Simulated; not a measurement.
The numbers below are computed, except where a source is named.
Rf VII, configuration [Rn] 5f12 (the NIST ground configuration). Code: a radial shooting solver on a logarithmic mesh with Libxc functionals. Model: non-relativistic Kohn-Sham, LDA (Slater exchange, Perdew-Wang correlation), spin-unpolarised, spherical densities, point nucleus; relativity is left out, which matters for an element this heavy.

Normalised radial functions P(r) = r R(r), r in bohr:

r	4f	5d
0.001773	0.0000	0.0001
0.002753	0.0000	0.0004
0.00424	0.0000	0.0013
0.006531	0.0001	0.0045
0.01014	0.0007	0.0150
0.01562	0.0032	0.0454
0.02406	0.0148	0.1241
0.03736	0.0629	0.2930
0.05755	0.2234	0.5213
0.08936	0.6524	0.5525
0.1376	1.3868	-0.0216
0.212	1.9778	-0.7898
0.3292	1.6572	-0.2637
0.5071	0.6957	1.1637
0.781	0.1150	1.2441
1.213	0.0050	0.4047
1.868	0.0000	0.0422
2.9	0.0000	0.0008
4.468	0.0000	0.0000

4f: eigenvalue -827.32 eV, 0 radial nodes, <r> = 0.281 bohr, 90 % of the charge inside 0.428 bohr. 5d: eigenvalue -255.55 eV, 2 radial nodes at r = 0.136, 0.356 bohr, <r> = 0.687 bohr, 90 % of the charge inside 0.992 bohr.

Timing: the run behind this took 0.18 s (wall time) on one thread (processor not recorded).
